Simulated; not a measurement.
C$_{6}$H$_{8}$, charge -1, doublet (typed; the unrestricted solution is spin-contaminated), at a GFN2-xTB geometry (a state made from the parent by changing its charge; the spin is typed, not shown lowest) (a gas-phase anion, which may not be bound at this level). Base run: HF/3-21G.

The input:
Input:
```yaml
crystal:
  periodic: [false, false, false]
  atoms:
    - {symbol: C, position_ang: [0.31305079, -1.35259157, 0.31396263]}
    - {symbol: C, position_ang: [1.36875944, -0.49245493, 0.04198514]}
    - {symbol: C, position_ang: [1.15090488, 0.86022518, -0.23066779]}
    - {symbol: C, position_ang: [-0.13364746, 1.37877729, -0.32739707]}
    - {symbol: C, position_ang: [-1.29384426, 0.43461913, -0.36969396]}
    - {symbol: C, position_ang: [-1.04856313, -0.77651695, 0.54510289]}
    - {symbol: H, position_ang: [0.47918518, -2.39466487, 0.57136678]}
    - {symbol: H, position_ang: [2.38519396, -0.88725625, 0.01728473]}
    - {symbol: H, position_ang: [2.00543696, 1.52811281, -0.34607292]}
    - {symbol: H, position_ang: [-0.30999131, 2.41936041, -0.58403670]}
    - {symbol: H, position_ang: [-1.46835690, 0.05024113, -1.39758733]}
    - {symbol: H, position_ang: [-2.22683742, 0.94376924, -0.07219522]}
    - {symbol: H, position_ang: [-1.83130717, -1.53609609, 0.37608549]}
    - {symbol: H, position_ang: [-1.17328481, -0.43581520, 1.59540414]}
basis:
  gaussian:
    orbitals: 3-21G.json
hamiltonian:
  xc: hf
total_charge: -1
magnetization: {spin_polarized: true, initial_magnetization: 1}
```
The basis file holds 3-21G in the JSON format of the Basis Set Exchange.

The bond that is stretched is that between atoms 10 and 4. A test that says stable can miss a lower solution.

Variants of this job, named by their change:

```
change                                                           ΔE vs base (eV)  <S^2>       stability test says
---------------------------------------------------------------  ---------------  -----  ------------------------
base                                                                        0.00  0.857                   minimum
spin_polarized = on; lower_state_search = off                               0.00  0.857  undecided (no full test)
spin_polarized = on; lower_state_search = standard                          0.00  0.857                   minimum
bond × 1.25                                                                 0.85  0.868                   minimum
spin_polarized = on; lower_state_search = off; bond × 1.25                  0.85  0.868  undecided (no full test)
spin_polarized = on; lower_state_search = standard; bond × 1.25             0.85  0.868                   minimum
bond × 1.5                                                                  2.15  0.979                   minimum
spin_polarized = on; lower_state_search = off; bond × 1.5                   2.15  0.979  undecided (no full test)
spin_polarized = on; lower_state_search = standard; bond × 1.5              2.15  0.979                   minimum
bond × 1.8                                                                  2.82  1.410                   minimum
spin_polarized = on; lower_state_search = off; bond × 1.8                   2.82  1.410  undecided (no full test)
spin_polarized = on; lower_state_search = standard; bond × 1.8              2.82  1.410                   minimum
bond × 2.2                                                                  2.93  1.375                   minimum
spin_polarized = on; lower_state_search = off; bond × 2.2                   2.93  1.375  undecided (no full test)
spin_polarized = on; lower_state_search = standard; bond × 2.2              2.93  1.375                   minimum
bond × 3.0                                                                  3.19  1.205                   minimum
spin_polarized = on; lower_state_search = off; bond × 3.0                   3.19  1.205  undecided (no full test)
spin_polarized = on; lower_state_search = standard; bond × 3.0              3.19  1.205                   minimum
```

A gas-phase anion may not be bound at this level; its values then depend on the basis.

On stretching, the SCF can end on different states; <S^2> shows the spin contamination of each.
